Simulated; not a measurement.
A geometry optimisation was started from the structure below. [GeH5O4]+ (intended: SMILES [OH][Ge]([OH])([OH])[OH2+]), flat 2D drawing taken as the geometry.

```xyz
10

O      0.9052     1.6794     0.0000
Ge    -0.2468     0.3177     0.0000
O     -1.3988    -1.0439     0.0000
O     -1.6085     1.4697     0.0000
O      1.1148    -0.8343     0.0000
H      1.8525     1.5084     0.0000
H     -1.0738    -1.9484     0.0000
H     -2.5142     1.1443     0.0000
H      0.9429    -1.7864     0.0000
H      2.0267    -0.5066     0.0000
```
Charge +1, spin multiplicity 1.

Problem. Describe the outcome of relaxing it with PBE0/def2-TZVP, restricted as run.

Solution. After 28 energy evaluations the energy has fallen by 170.2 kJ/mol and it ends as a complex of GeH3O3 + H2O (closest contact O5···H7 1.5 Å, total charge +1), SMILES O.[OH][Ge]([OH])=[OH+]. Against the intended bonding: No longer counted as bonds: Ge2–O5 (1.78 → 3.61 Å). The end point (Cs): minimum of the loosely bound pieces.

Final geometry:
```xyz
10

O      0.4312     2.0826    -0.2732
Ge    -0.8565     0.9990    -0.0267
O     -0.7850    -0.6750     0.1514
O     -2.3409     1.8162     0.0287
O      1.5488    -1.6904     0.0356
H      1.3174     1.6983    -0.3176
H      0.1340    -1.1145     0.1098
H     -3.1239     1.2647     0.1666
H      1.7637    -2.2746    -0.7003
H      1.9113    -2.1064     0.8258
```

Another start of this set ends 86.4 kJ/mol lower at this level (the intended structure, SMILES [OH][Ge]([OH])([OH])[OH2+]; C1). The run left the plane of its flat start without a push: numerical noise or an electronic solution of lower symmetry broke it. Which piece holds the charge is not read from the run. Distances between the pieces and their soft modes are only loosely converged. Bonds are judged by distance (1.2 times the sum of covalent radii, 1.32 for bridging hydrogen, 1.5 where pieces are held stiffly; atoms across a flat four-ring of two O, N, S or halogen bridges, and doubly bridged s-block atoms, are not joined).
